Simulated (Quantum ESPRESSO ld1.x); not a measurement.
Results of a calculation; reference values are marked as such.
Species: Fm43+. Configuration: [Kr] 4d10 4f11. Level of theory: Dirac Kohn-Sham, LDA (Slater exchange, Hedin-Lundqvist correlation), spin-unpolarised, spherical densities, point nucleus; open shells fill j = l - 1/2 first (ld1.x of Quantum ESPRESSO 7.5).

Unscreened Slater integrals over Kohn-Sham orbitals (hartree). Large and small components are both included. Empty in this configuration: 5p1/2, 5p3/2, 5s1/2.

\begin{tabular}{lr}
integral & value \\ \hline
F0(5p3/2,5p3/2) & 1.6159 \\
F2(5p3/2,5p3/2) & 0.85654 \\
F0(5p3/2,5p1/2) & 1.6842 \\
G2(5p3/2,5p1/2) & 0.82142 \\
F0(5p3/2,5s1/2) & 1.6907 \\
G1(5p3/2,5s1/2) & 1.0633 \\
F0(5p3/2,4f7/2) & 1.9730 \\
F2(5p3/2,4f7/2) & 0.66288 \\
G2(5p3/2,4f7/2) & 0.18719 \\
G4(5p3/2,4f7/2) & 0.18228 \\
F0(5p3/2,4f5/2) & 1.9791 \\
F2(5p3/2,4f5/2) & 0.65611 \\
G2(5p3/2,4f5/2) & 0.18415 \\
G4(5p3/2,4f5/2) & 0.17918 \\
F0(5p1/2,5p1/2) & 1.7690 \\
F0(5p1/2,5s1/2) & 1.7766 \\
G1(5p1/2,5s1/2) & 1.2130 \\
F0(5p1/2,4f7/2) & 2.1181 \\
G4(5p1/2,4f7/2) & 0.22897 \\
F0(5p1/2,4f5/2) & 2.1252 \\
G2(5p1/2,4f5/2) & 0.23995 \\
F0(5s1/2,5s1/2) & 1.7848 \\
F0(5s1/2,4f7/2) & 2.1305 \\
G3(5s1/2,4f7/2) & 0.24209 \\
F0(5s1/2,4f5/2) & 2.1375 \\
G3(5s1/2,4f5/2) & 0.23702 \\
F0(4f7/2,4f7/2) & 3.1711 \\
F2(4f7/2,4f7/2) & 1.6847 \\
F4(4f7/2,4f7/2) & 1.1006 \\
F6(4f7/2,4f7/2) & 0.80560 \\
F0(4f7/2,4f5/2) & 3.1949 \\
F2(4f7/2,4f5/2) & 1.6935 \\
F4(4f7/2,4f5/2) & 1.1054 \\
G2(4f7/2,4f5/2) & 1.6715 \\
G4(4f7/2,4f5/2) & 1.0917 \\
G6(4f7/2,4f5/2) & 0.79904 \\
F0(4f5/2,4f5/2) & 3.2195 \\
F2(4f5/2,4f5/2) & 1.7033 \\
F4(4f5/2,4f5/2) & 1.1110 \\
\end{tabular}

Timing: the calculation behind this took 1.4 s on one thread (processor not recorded).
